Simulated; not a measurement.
Input (CCSD(T)/def2-SVPD):

Input:
```yaml
crystal:
  periodic: [false, false, false]
  atoms:
    - {symbol: Bi, position_ang: [-0.79143711, 0.00000000, -0.00000000]}
    - {symbol: Br, position_ang: [0.93841828, 0.00000000, 2.12710333]}
    - {symbol: Br, position_ang: [0.93841828, 0.00000000, -2.12710333]}
basis:
  gaussian:
    orbitals: def2-SVPD
total_charge: -1
magnetization: {spin_polarized: false}
correlation: {method: ccsd_t, electrons: outside_noble_gas}
output: {forces: true}
```

Output:

```
Functional definition: HF
integrals: 0.20 GiB planned
1193 factors; integrals over basis functions are off by at most 2.2e-4 eV
mean field: 0.83 GiB planned
mean field evaluation 1: about -145795.3850 eV, gradient 1.4e1 eV
mean field evaluation 2: about -145795.4906 eV, gradient 1.4e1 eV
mean field evaluation 4: about -145796.1393 eV, gradient 9.8e-1 eV
mean field evaluation 8: about -145796.1540 eV, gradient 6.8e-5 eV
mean field evaluation 16: about -145796.0151 eV, gradient 9.5e-1 eV
mean field evaluation 32: about -145792.9040 eV, gradient 1.5e-2 eV
mean field evaluation 64: about -145792.9040 eV, gradient 4.0e-2 eV
mean field -145796.15403285 eV, -5357.9098365246 hartree, gradient 2.8e-6 eV, S^2 0.000000; 1 other end points of the search recorded, 0 dependent functions left out; unrestricted orbitals would lower it
determinant -145796.15403285 eV, -5357.9098365246 hartree, with singles and doubles -145805.96675710 eV, -5358.2704474896 hartree
determinant -145792.90401759 eV, -5357.7904006669 hartree, with singles and doubles -145802.92662513 eV, -5358.1587247002 hartree
37 core orbitals not correlated
reference -145796.15403285 eV, -5357.9098365246 hartree; 10, 10 occupied and 67, 67 virtual orbitals, 1193 factors
densities: 0.44 GiB planned
second order -9.02898427 eV of doubles, -0.00000000 eV of singles
coupled cluster: 0.32 GiB planned
cycle   1  -9.79897116 eV  change   -1.9e-1 eV  update   2.3e-2
cycle   2  -9.81193171 eV  change   -1.3e-2 eV  update   5.7e-3
cycle   3  -9.81353136 eV  change   -1.6e-3 eV  update   2.8e-3
cycle   4  -9.81382144 eV  change   -2.9e-4 eV  update   6.8e-4
cycle   5  -9.81376518 eV  change    5.6e-5 eV  update   2.1e-4
cycle   6  -9.81380081 eV  change   -3.6e-5 eV  update   8.6e-5
cycle   7  -9.81380466 eV  change   -3.8e-6 eV  update   3.4e-5
cycle   8  -9.81380301 eV  change    1.6e-6 eV  update   1.2e-5
cycle   9  -9.81380224 eV  change    7.6e-7 eV  update   4.5e-6
cycle  10  -9.81380225 eV  change   -7.6e-9 eV  update   1.5e-6
perturbative correction -0.32227353 eV, -0.0118433337 hartree
the calculation of the forces begins
Total energy: -145806.29010863 eV, -5358.2823304391 hartree
Atom 0 at    -0.791437     0.000000    -0.000000 Å, force    -0.449189     0.000000     0.000000 eV/Å
Atom 1 at     0.938418     0.000000     2.127103 Å, force     0.224594     0.000000     0.247047 eV/Å
Atom 2 at     0.938418     0.000000    -2.127103 Å, force     0.224594     0.000000    -0.247047 eV/Å
Dipole moment:    -0.682693    -0.000000    -0.000000 e Å
```
